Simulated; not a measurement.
Species: Pa39+. Configuration: [Kr] 4d10 4f6. Calculated with a radial shooting solver on a logarithmic mesh with Libxc functionals: scalar-relativistic Kohn-Sham, PBEsol, spin-polarised, spherical densities, finite nucleus; open shells are filled with parallel spins first (spin-orbit coupling, left out, can overturn this in heavy ions); Fermi nuclear charge, rms radius 5.6995 fm.

Normalised radial functions P(r) = r R(r), r in bohr:

r         4p down
0.001983   0.0330
0.002254   0.0404
0.002562   0.0495
0.002911   0.0605
0.003309   0.0738
0.003761   0.0900
0.004274   0.1094
0.004858   0.1328
0.005521   0.1606
0.006275   0.1936
0.007132   0.2324
0.008106   0.2775
0.009213   0.3294
0.01047    0.3883
0.0119     0.4539
0.01353    0.5252
0.01537    0.6006
0.01747    0.6772
0.01986    0.7506
0.02257    0.8149
0.02565    0.8622
0.02916    0.8832
0.03314    0.8669
0.03766    0.8024
0.0428     0.6798
0.04865    0.4928
0.05529    0.2414
0.06284   -0.0646
0.07142   -0.4037
0.08118   -0.7404
0.09226   -1.0273
0.1049    -1.2098
0.1192    -1.2354
0.1355    -1.0667
0.154     -0.6949
0.175     -0.1505
0.1989     0.4945
0.226      1.1366
0.2569     1.6631
0.292      1.9812
0.3318     2.0451
0.3771     1.8700
0.4286     1.5250
0.4872     1.1078
0.5537     0.7125
0.6293     0.4019
0.7153     0.1961
0.8129     0.0814
0.9239     0.0282
1.05       0.0079
1.193      0.0018
1.356      0.0003
1.542      0.0000
1.752      0.0000

4p down: eigenvalue -2378.9 eV, 2 radial nodes at r = 0.0613, 0.180 bohr, <r> = 0.333 bohr, 90 % of the charge inside 0.478 bohr.

The run behind this took 0.28 s of wall time on one thread (processor not recorded).
